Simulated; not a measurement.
Correlation energies from several functionals, in hartree. Species: Al3+ [Ne]; Rf4+ [Rn] 5f14. Method: non-relativistic Kohn-Sham, r2SCAN, spin-polarised, spherical densities, point nucleus; meta-GGA in the generalised Kohn-Sham scheme; computed with a radial shooting solver on a logarithmic mesh with Libxc functionals. Every spin shell is full or empty, so the densities are truly spherical. Functionals are evaluated on that one density, not self-consistently.

functional      Al3+     Rf4+
PW92        -0.84943  -11.044
VWN5        -0.85382  -11.088
PZ          -0.84655  -11.059
Chachiyo    -0.83434  -10.937
PBEsol      -0.45185  -7.4003
LYP         -0.42104  -5.6490
P86         -0.43266  -7.4418
PW91        -0.42451  -7.1208
AM05        -0.76662  -10.472
TPSS        -0.38701  -6.6529
revTPSS     -0.39616  -6.6959
SCAN        -0.37232  -6.7061
r2SCAN      -0.37557  -6.7052
B95         -0.45382  -8.3554
Tao-Mo      -0.34746  -6.5402

Of two timed runs behind this, the shorter took 0.15 s of wall time and the longer 0.47 s, on one thread (processor not recorded).
